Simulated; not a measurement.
`CC[SiH]([SiH3])Cl` + `CB(C)O[SiH3]` → `CC[SiH](Cl)O[SiH3]` + `CB(C)[SiH3]`  (redistribution)

Isolated molecules relaxed with PBE0-D4/def2-TZVP; ΔE leaves out vibrations. CCSD(T)/CBS adds triple-zeta CCSD(T) − MP2 to the extrapolated MP2 energy (def2 sets, frozen cores). Functionals use def2-TZVPP. Each species was taken in one conformer, which may not be the lowest.

`CC[SiH]([SiH3])Cl`:

Z-matrix (Å, degrees):
```
C
C 1 1.525
H 1 1.093 2 111.2
H 1 1.093 2 111.4 3 120.1
H 1 1.092 2 111.2 3 -120.1
Si 2 1.871 1 114.1 3 -179.8
H 2 1.095 1 110.7 3 58.0
H 2 1.097 1 110.7 3 -59.4
Cl 6 2.074 2 109.0 1 -58.7
Si 6 2.340 2 113.0 1 -177.8
H 6 1.489 2 110.0 1 57.4
H 10 1.490 6 110.1 2 -60.6
H 10 1.486 6 110.4 2 179.0
H 10 1.488 6 109.5 2 58.8
```

`CB(C)O[SiH3]`:

Cartesian coordinates in Å:
```
C 1.407 0.488 -0.044
B 0.107 -0.222 0.494
C 0.067 -0.946 1.884
O -1.041 -0.207 -0.251
Si -1.404 0.419 -1.732
H 2.320 0.126 0.433
H 1.337 1.559 0.186
H 1.528 0.413 -1.129
H 0.565 -0.358 2.661
H -0.942 -1.197 2.214
H 0.640 -1.880 1.813
H -2.843 0.164 -1.974
H -1.143 1.882 -1.763
H -0.596 -0.240 -2.792
```

`CC[SiH](Cl)O[SiH3]`:

Cartesian coordinates in Å:
```
C -0.032 -1.743 -1.221
C -1.258 -1.030 -0.659
Si -0.930 0.693 -0.059
Cl -0.262 1.852 -1.632
O 0.220 0.671 1.091
Si 1.526 1.464 1.691
H 0.758 -1.824 -0.471
H -0.279 -2.754 -1.552
H 0.381 -1.205 -2.078
H -2.055 -0.973 -1.408
H -1.676 -1.587 0.188
H -2.143 1.359 0.467
H 1.185 2.882 1.975
H 1.919 0.783 2.948
H 2.647 1.410 0.720
```

`CB(C)[SiH3]`:

Cartesian coordinates in Å:
```
C 0.417 1.120 -1.134
B -0.109 0.151 -0.029
C -1.339 0.539 0.850
Si 0.866 -1.606 0.268
H 1.477 1.030 -1.381
H -0.128 0.817 -2.044
H 0.162 2.170 -0.965
H -1.981 -0.299 1.133
H -0.911 0.907 1.797
H -1.947 1.353 0.447
H 2.103 -1.333 1.062
H 0.079 -2.631 1.014
H 1.310 -2.218 -1.019
```

**Question.** Is it downhill or uphill in electronic energy at CCSD(T)/CBS, and by how much? (Best estimate.)

**Answer.** Computed: Uphill: ΔE = +0.32 eV.

**Question.** What do these levels give: PBE0-D4, ωB97M-V, B2PLYP, PBE, r2SCAN, PBE0, HF/def2-TZVPP, SCS-MP2/def2-TZVPP, CCSD/def2-TZVPP, CCSD(T)/def2-TZVPP, HF/def2-QZVPP, CCSD/CBS(def2)? (Best estimate.)

**Answer.** The calculation gave: PBE0-D4 0.40, ωB97M-V 0.32, B2PLYP 0.34, PBE 0.45, r2SCAN 0.36, PBE0 0.41, HF/def2-TZVPP 0.25, SCS-MP2/def2-TZVPP 0.30, CCSD/def2-TZVPP 0.32, CCSD(T)/def2-TZVPP 0.34, HF/def2-QZVPP 0.24, CCSD/CBS(def2) 0.30 eV.

Largest T1 diagnostic among the species: 0.011.

From PBE to PBE0 (25 % exact exchange), in def2-TZVPP and without D4, ΔE moves by −0.04 eV. In def2-TZVPP, CCSD(T) changes the Hartree–Fock value by +0.09 eV (the triples alone add +0.02 eV) and MP2 changes it by +0.07 eV.

Wall times of runs on species here (13 to 15 atoms): PBE0-D4/def2-TZVPP single point (4 runs), 2.2 to 6 s each on 2 to 4 threads, plus one NVIDIA H100 GPU for 2 of the runs; wB97M-V/def2-TZVPP single point (4 runs), 5.5 to 23 s each on 2 to 4 threads, plus one NVIDIA H100 GPU for 2 of the runs; CCSD(T)/def2-TZVPP single point (4 runs), 8.5 s to 7.3 min each on 2 to 4 threads, plus one NVIDIA H100 GPU for 2 of the runs; PBE0-D4/def2-TZVP vibrational analysis (3 runs), 1.8 to 5.7 min each on 2 to 4 threads, plus one NVIDIA H100 GPU for one of the runs. They ran on AMD EPYC 7R13 or Arm Neoverse V2 (where recorded). Some hosts and some GPUs were shared, so the times are rough. The program was a development build.
